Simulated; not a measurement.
Species: Ds I. Configuration: [Rn] 5f14 6d10 (a chosen configuration; the ground configuration is not known). All-electron calculation, Dirac Kohn-Sham, LDA (Slater exchange, Perdew-Wang correlation), spin-unpolarised, spherical densities, finite nucleus; Fermi nuclear charge, rms radius 6.05 fm (estimated from 0.836 A^(1/3) + 0.57 fm). Program: a radial shooting solver on a logarithmic mesh with Libxc functionals.

Unscreened Slater integrals over Kohn-Sham orbitals (eV). Large and small components are both included.

\begin{tabular}{lr}
integral & value \\ \hline
F0(6d5/2,6d5/2) & 11.933 \\
F2(6d5/2,6d5/2) & 6.0803 \\
F4(6d5/2,6d5/2) & 3.9790 \\
F0(6d5/2,6d3/2) & 12.536 \\
F2(6d5/2,6d3/2) & 6.3974 \\
G2(6d5/2,6d3/2) & 6.3566 \\
G4(6d5/2,6d3/2) & 4.1793 \\
F0(6d5/2,6p3/2) & 14.252 \\
F2(6d5/2,6p3/2) & 6.6602 \\
G1(6d5/2,6p3/2) & 7.4392 \\
G3(6d5/2,6p3/2) & 4.6285 \\
F0(6d5/2,5f7/2) & 15.471 \\
F2(6d5/2,5f7/2) & 4.1381 \\
F4(6d5/2,5f7/2) & 1.9817 \\
G1(6d5/2,5f7/2) & 1.3777 \\
G3(6d5/2,5f7/2) & 1.2164 \\
G5(6d5/2,5f7/2) & 0.97388 \\
F0(6d3/2,6d3/2) & 13.235 \\
F2(6d3/2,6d3/2) & 6.8407 \\
F0(6d3/2,6p3/2) & 15.302 \\
F2(6d3/2,6p3/2) & 7.5479 \\
G1(6d3/2,6p3/2) & 8.9469 \\
G3(6d3/2,6p3/2) & 5.5636 \\
F0(6d3/2,5f7/2) & 16.864 \\
F2(6d3/2,5f7/2) & 4.9627 \\
G3(6d3/2,5f7/2) & 1.6058 \\
G5(6d3/2,5f7/2) & 1.2735 \\
F0(6p3/2,6p3/2) & 18.810 \\
F2(6p3/2,6p3/2) & 10.272 \\
F0(6p3/2,5f7/2) & 22.265 \\
F2(6p3/2,5f7/2) & 8.7170 \\
G2(6p3/2,5f7/2) & 4.0702 \\
G4(6p3/2,5f7/2) & 3.2530 \\
F0(5f7/2,5f7/2) & 32.160 \\
F2(5f7/2,5f7/2) & 16.332 \\
F4(5f7/2,5f7/2) & 10.864 \\
F6(5f7/2,5f7/2) & 8.0645 \\
\end{tabular}

Cost: the run behind this took 0.22 s (wall time) on one thread (processor not recorded).
